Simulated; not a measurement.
Program: an electronic-structure code.

Input:

```yaml
crystal:
  lattice:
    - [0.0, 5.43, 5.43]
    - [5.43, 0.0, 5.43]
    - [5.43, 5.43, 0.0]
  atoms:
    - { symbol: Si, position: [0.00019459, -0.00029392, 7.187e-05] }
    - { symbol: Si, position: [0.12461628, 0.12392707, 0.12445302] }
    - { symbol: Si, position: [0.00210662, 0.00085523, 0.49858427] }
    - { symbol: Si, position: [0.12475518, 0.12389094, 0.62703044] }
    - { symbol: Si, position: [0.00201377, 0.49807644, 0.00145205] }
    - { symbol: Si, position: [0.12458125, 0.62667314, 0.12441918] }
    - { symbol: Si, position: [0.00229571, 0.49802475, 0.49853571] }
    - { symbol: Si, position: [0.1285973, 0.623456, 0.62402957] }
    - { symbol: Si, position: [0.49874581, 0.00105657, 0.00173087] }
    - { symbol: Si, position: [0.62713975, 0.12390769, 0.12461019] }
    - { symbol: Si, position: [0.4988934, 0.00113578, 0.49874285] }
    - { symbol: Si, position: [0.62456786, 0.12711096, 0.62435485] }
    - { symbol: Si, position: [0.49869248, 0.49803253, 0.00192779] }
    - { symbol: Si, position: [0.6244139, 0.62365366, 0.12781643] }
    - { symbol: Si, position: [0.50097545, 0.49949978, 0.50019387] }
    - { symbol: Si, position: [0.62476689, 0.62371465, 0.62456373] }
    - { symbol: Fe, position: [0.75103897, 0.74942533, 0.75025841], spin: 1.99 }
magnetization:
  spin_polarized: true
basis:
  ecutwfc: 500.0
kpoints:
  mp_grid: { grid: [2, 2, 2] }
hamiltonian:
  xc: r2scan
  pseudopotentials: { kind: paw, paw: { folder: soft_1 } }
scf:
  occupations: { method: fermi_dirac, width: 0.05 }
  lower_state_search: "off"
  max_iter: 100
neb:
  images: 3
  f_tol: 0.05
  max_iterations: 8
  order_check: false
  spring: 50.0
  optimiser: fire
  final_atoms:
    - { symbol: Si, position: [-0.00329394, 0.00112831, 0.00097605] }
    - { symbol: Si, position: [0.12305182, 0.12661843, 0.12651145] }
    - { symbol: Si, position: [0.00045612, -0.00193194, 0.50064404] }
    - { symbol: Si, position: [0.12305155, 0.12664635, 0.62361033] }
    - { symbol: Si, position: [0.00042358, 0.50075624, -0.00199156] }
    - { symbol: Si, position: [0.12303608, 0.62377144, 0.12652] }
    - { symbol: Si, position: [0.00046391, 0.50078377, 0.50065142] }
    - { symbol: Si, position: [0.12490372, 0.62504222, 0.62497904] }
    - { symbol: Si, position: [0.50054993, 0.00098652, 0.00080495] }
    - { symbol: Si, position: [0.62432569, 0.12528414, 0.12509928] }
    - { symbol: Si, position: [0.50055678, 0.00095639, 0.49746718] }
    - { symbol: Si, position: [0.6263287, 0.12658047, 0.62344323] }
    - { symbol: Si, position: [0.50053366, 0.49765095, 0.00078522] }
    - { symbol: Si, position: [0.62629085, 0.62362175, 0.12643532] }
    - { symbol: Si, position: [0.4979468, 0.50071419, 0.50056878] }
    - { symbol: Si, position: [0.62633867, 0.62359975, 0.62342558] }
    - { symbol: Fe, position: [0.37429673, 0.87530077, 0.87508972] }
  n_images: 5
```

Command:

```bash
$ dft run input.yaml --threads 4 --pin off --max-ram 10240MiB --backend cpu --events-out ev --progress --plain --runs-dir out
```

Does this input run?

The program refused the input.

```
Error: YAML parse error: error: line 62 column 3: unknown field `n_images`, expected one of images, spring, climbing, order_check, relax_end_points, f_tol, exx_force_gate, max_iterations, max_displacement, density_extrapolation, optimiser, initial_path, freeze_fraction, magnetization_jump, magnetization_bend, levels_near_fermi, parallel_images, constraints, final_atoms
  --> <input>:62:3
   |
60 |     - { symbol: Si, position: [0.62633867, 0.62359975, 0.62342558] …
61 |     - { symbol: Fe, position: [0.37429673, 0.87530077, 0.87508972] …
62 |   n_images: 5
   |   ^ unknown field `n_images`, expected one of images, spring, climbing, order_check, relax_end_points, f_tol, exx_force_gate, max_iterations, max_displacement, density_extrapolation, optimiser, initial_path, freeze_fraction, magnetization_jump, magnetization_bend, levels_near_fermi, parallel_images, constraints, final_atoms
63 | checkpoint: { write: ck, compress: false, write_wavefunctions: fals…
```

Timing: the r2SCAN path search behind this (17 atoms in its input) lasted 0.02 s of wall time on 4 threads of AMD EPYC 9R45 (Zen 5). The host was shared with other jobs. The program was a development build.
